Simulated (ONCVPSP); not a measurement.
# Hardness and transferability of assorted potentials

Generated with ld1.x 7.5 (TM, RRKJ, ultrasoft, PAW), atompaw 4.2 or ONCVPSP 4.0.1. The cutoff is in Ry: for ld1.x and atompaw files where the sum of valence levels is converged to 10 mRy in a Bessel basis, for ONCV files where the hardest occupied wave has 1 mHa per electron of residual kinetic energy. The error is the largest all-electron minus pseudo excitation energy over each file’s own four to seven test configurations (ionisations up to +4, promotions, holes and added fractions of an electron), all of which were solved. The labels leave out finer settings (local radius, basis sizes, second energies), which also bear on the numbers. Spin-polarised tests are not counted. The rows are a selection from randomly drawn settings: files with unsolved tests, undetermined cutoffs or missed reference levels are left out.

A true bound ghost makes a file unfit for plane-wave use even where its test errors are small: the radial tests pick states by their node count and pass the ghost by.

```csv
element,potential,cutoff (Ry),largest error (meV),bound ghosts
O,"ONCV, LDA (Perdew-Zunger), scalar-relativistic, rc 0.74/1.34/1.38 (spd), local smoothed, core correction yes, reference 2s2 2p4, qcut 10.6/13.2/8.2, projectors 1/3/2",87,+335,none
Mg,"ONCV, PBEsol, scalar-relativistic, rc 1.25/0.80 (sp), local smoothed, core correction yes, reference 2s2 2p6 3s0.5, qcut 11.7/16.4, projectors 2/1",211,-187,none
Zr,"ONCV, PBEsol, scalar-relativistic, rc 1.90/1.55/2.20 (spd), local smoothed, core correction yes, reference 4s2 4p6 4d2 5s2, qcut 6/4.7/7.2, projectors 2/2/2",58,-6.5,none
In,"ONCV, PBE, non-relativistic, rc 2.35/3.10 (sp), local smoothed, core correction yes, reference 5s2 5p1, qcut 2.3/2.5, projectors 1/2",27,-156,none
Sn,"ONCV, LDA (Perdew-Wang 92), scalar-relativistic, rc 1.50/1.25/1.50 (spd), local smoothed, core correction yes, reference 4s2 4p6 4d10 5s2 5p1.5, qcut 7.7/11.9/12.3, projectors 2/2/3",94,-3.7,none
I,"ONCV, PBE, scalar-relativistic, rc 1.75/1.75/2.15 (spd), local p, core correction no, reference 5s2 5p5, qcut 3.1/4.2/4.4, projectors 3/0/2",86,-50,"s, d"
Pr,"ONCV, PW91, scalar-relativistic, rc 2.05/2.70/2.80 (spd), local smoothed, core correction no, reference 5s2 5p6 5d1 6s2, qcut 5.6/5.4/4.1, projectors 2/2/2",26,-36,none
Ra,"ONCV, LDA (Perdew-Wang 92), scalar-relativistic, rc 2.65/3.90/3.55 (spd), local smoothed, core correction yes, reference 6s2 6p6 7s1.5 7p0.5, qcut 3.9/4/2.8, projectors 2/2/2",11,-2.9,none
```

Question: Fill in the row for Hg: ONCV, LDA (Perdew-Wang 92), scalar-relativistic, rc 1.45/1.55/1.70 (spd), local smoothed, core correction yes, reference 5s2 5p6 5d10 6s1.5 6p0.5, qcut 10/7.1/9.7, projectors 2/2/1.

Answer: cutoff 66 Ry, largest error -11 meV, bound ghosts: none.

Time and hardware: 9 timed runs behind this took 2.5 to 6.6 s of wall time each (median 4.6 s), on one thread (processor not recorded).
